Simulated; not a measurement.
Two isomers of CH5GaO2: A = `O[CH2][GaH][OH]`, B = `O[CH](O)[GaH2]`.

Program: an electronic-structure code. Geometries: PBE0-D4/def2-TZVP. ΔE: electronic, gas phase. CBS: MP2 limit from def2 TZ/QZ plus the TZ coupled-cluster correction, frozen cores. DFT in def2-TZVPP. B3LYP here is the variant with VWN-RPA as its local correlation; programs differ in this. For Ga outer-core shells are correlated without core-valence functions, which leaves a few kJ/mol of doubt a bond. Scalar relativity is left out up to krypton. One conformer a species, not always the lowest.

Q: Which is lower in electronic energy at CCSD(T)/CBS, and by how much? (An estimate is asked.)

A: Computed: A, by 30.4 kcal/mol.

Q: Give E(B) − E(A) in kcal/mol with LDA (SPW92), B2PLYP, CCSD(T)/def2-SVP, r2SCAN-D4, B3LYP, CCSD(T)/def2-TZVPP, ωB97M-V. (Estimate.)

A: The calculation gave: LDA (SPW92) 26.0, B2PLYP 30.0, CCSD(T)/def2-SVP 26.2, r2SCAN-D4 29.2, B3LYP 28.7, CCSD(T)/def2-TZVPP 29.7, ωB97M-V 28.0. None reverses the order clearly.

Q: Does the order hold for the free energy at 298.15 K (harmonic terms from PBE0-D4)? (An estimate is asked.)

A: Computed: Yes: G(B) − G(A) = +28.9 kcal/mol, for one conformer each.

Largest T1 diagnostic: 0.014.

At CCSD(T), def2-SVP lies −4.2 kcal/mol from the extrapolated value and def2-TZVPP −0.6 kcal/mol. In def2-TZVPP, CCSD(T) changes the Hartree–Fock value by +2.1 kcal/mol (the triples alone add +0.2 kcal/mol) and MP2 changes it by +4.1 kcal/mol.

Wall-clock times of runs on species here (9 atoms): PBE0-D4/def2-TZVPP single point (2 runs), 2 to 2.1 s each; CCSD(T)/def2-SVP single point (2 runs), 4.1 to 4.3 s each; PBE0-D4/def2-TZVP relaxation (2 runs), 30 to 35 s each; PBE0-D4/def2-TZVP vibrational analysis (2 runs), 85 s to 1.7 min each. They ran on 4 threads of Arm Neoverse V2. The hosts were shared, and the program was a development build.
